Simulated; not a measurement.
Problem. Predict a relaxed structure of Ni(bpy)Br2 (C10H8Br2N2Ni), charge 0, singlet, at r2SCAN-D4/def2-SVP.

Solution. 
```xyz
23

Ni   -0.9740   -2.0035   -0.2578
N    -1.3660   -0.3143    0.5634
C    -2.4801    0.0218    1.2443
C    -2.6660    1.2809    1.8063
C    -1.6676    2.2486    1.6692
C    -0.5139    1.9109    0.9681
C    -0.3881    0.6264    0.4267
C     0.7708    0.1597   -0.3247
C     1.9005    0.9389   -0.5994
C     2.9505    0.3894   -1.3289
C     2.8339   -0.9335   -1.7630
C     1.6846   -1.6553   -1.4567
N     0.6626   -1.1314   -0.7502
H    -3.2299   -0.7724    1.3217
H    -3.5926    1.4890    2.3460
H    -1.7844    3.2465    2.0995
H     0.2894    2.6379    0.8388
H     1.9523    1.9686   -0.2424
H     3.8410    0.9819   -1.5538
H     3.6259   -1.4173   -2.3392
H     1.5423   -2.6943   -1.7714
Br   -0.4220   -4.0039   -1.2602
Br   -2.9693   -2.9746    0.3640
```
Point group C2v (tolerance 0.1 Å). The metal has 4 neighbours: N 1.92 Å, N 1.92 Å, Br 2.30 Å, Br 2.30 Å. This is one stationary point.

The restricted singlet is unstable towards broken spin symmetry in Hartree–Fock (as tested in another run); at r2SCAN-D4/def2-SVP this wasn't settled. At r2SCAN-D4/def2-SVP a triplet of charge 0 lies 0.38 eV below the restricted singlet, each at its own geometry.

The r2SCAN-D4/def2-SVP relaxation behind this (23 atoms in its input) needed 27 s on 8 threads of Intel Xeon 6975P-C. Launch command: `dft run in.yaml --threads 8 --pin off --events-out ev --progress --plain --max-ram 19148MiB`. The host was shared, and the program was a development build.
